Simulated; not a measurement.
All-electron atom: No48+ in [Kr] 4d10 4f8. Method: scalar-relativistic Kohn-Sham, exchange-only LDA, spin-polarised, spherical densities, point nucleus; open shells are filled with parallel spins first (spin-orbit coupling, left out, can overturn this in heavy ions); computed with a radial shooting solver on a logarithmic mesh with Libxc functionals.

Radial electron density D(r) = 4 pi r^2 rho(r):

```
   r/bohr * D(r) (the largest magnitude, 206, reaches the edge; | marks zero)
 0.001198 |            *
 0.001362 |              *
 0.001547 |                *
 0.001745 |                  *
 0.001983 |                    *
 0.002254 |                       *
 0.002562 |                          *
 0.002911 |                            *
 0.003309 |                               *
 0.003731 |                                 *
  0.00424 |                                    *
 0.004819 |                                     *
 0.005477 |                                       *
 0.006225 |                                        *
 0.007075 |                                        *
 0.008042 |                                       *
 0.009067 |                                      *
  0.01031 |                                     *
  0.01171 |                                   *
  0.01331 |                                  *
  0.01513 |                                  *
   0.0172 |                                   *
  0.01939 |                                     *
  0.02204 |                                         *
  0.02504 |                                             *
  0.02846 |                                                  *
  0.03235 |                                                     *
  0.03677 |                                                      *
  0.04146 |                                                     *
  0.04712 |                                                 *
  0.05355 |                                             *
  0.06086 |                                           *
  0.06917 |                                           *
  0.07862 |                                              *
  0.08864 |                                                 *
   0.1007 |                                                    *
   0.1145 |                                                  *
   0.1301 |                                            *
   0.1479 |                                    *
   0.1681 |                              *
   0.1911 |                             *
   0.2154 |                              *
   0.2448 |                                *
   0.2783 |                               *
   0.3163 |                         *
   0.3595 |                 *
   0.4086 |         *
   0.4606 |    *
   0.5236 | *
    0.595 |*
   0.6763 *
   0.7686 *
   0.8736 *
    0.985 *
```

D(r) has 4 maxima, at r = 0.00680, 0.0365, 0.102, 0.251 bohr, and minima at 0.0145, 0.0649, 0.188 bohr, inside which lie 1.80, 10.78, 30.32 electrons.

Run time: the calculation behind this took 0.25 s of wall time on one thread (processor not recorded).
